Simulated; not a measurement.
Co4+, configuration [Ar] 3d5. All-electron calculation, non-relativistic Kohn-Sham, exchange-only LDA, spin-unpolarised, spherical densities, point nucleus. Program: a radial shooting solver on a logarithmic mesh with Libxc functionals.

Local quantities along the radius. ELF = 1/(1 + alpha^2) is the electron localisation function; alpha = (tau - tau_W)/tau_unif compares the Pauli kinetic energy density with that of the uniform gas.

```
   r/bohr * ELF (the largest magnitude, 1, reaches the edge; | marks zero)
 0.002645 |                                                      *
 0.002982 |                                                      *
 0.003362 |                                                      *
 0.003791 |                                                      *
 0.004274 |                                                      *
 0.004781 |                                                      *
  0.00539 |                                                      *
 0.006078 |                                                      *
 0.006853 |                                                      *
 0.007726 |                                                      *
 0.008642 |                                                      *
 0.009744 |                                                      *
  0.01099 |                                                      *
  0.01239 |                                                      *
  0.01385 |                                                      *
  0.01562 |                                                      *
  0.01761 |                                                      *
  0.01986 |                                                      *
  0.02239 |                                                      *
  0.02504 |                                                      *
  0.02824 |                                                     *
  0.03184 |                                                     *
   0.0359 |                                                    *
  0.04047 |                                                   *
  0.04527 |                                                 *
  0.05104 |                                            *
  0.05755 |                                     *
  0.06489 |                            *
  0.07316 |                    *
  0.08183 |                *
  0.09226 |               *
    0.104 |                 *
   0.1173 |                      *
   0.1322 |                              *
   0.1479 |                                    *
   0.1668 |                                         *
    0.188 |                                            *
    0.212 |                                            *
    0.239 |                                          *
   0.2674 |                                     *
   0.3015 |                          *
   0.3399 |              *
   0.3832 |         *
   0.4321 |          *
   0.4833 |                 *
   0.5449 |                            *
   0.6144 |                                     *
   0.6927 |                                         *
   0.7748 |                                          *
   0.8736 |                                         *
    0.985 |                                       *
    1.111 |                                 *
    1.252 |                         *
    1.401 |                *
    1.579 |        *
     1.78 |   *
    2.007 |*
    2.263 *
    2.532 *
    2.854 *
    3.218 *
```

On this mesh the ELF has minima near r = 0.092, 0.38 bohr, which separate the shells, and maxima near 0.21 (0.82), 0.77 (0.79).

The run behind this took 0.07 s of wall time on one thread (processor not recorded).
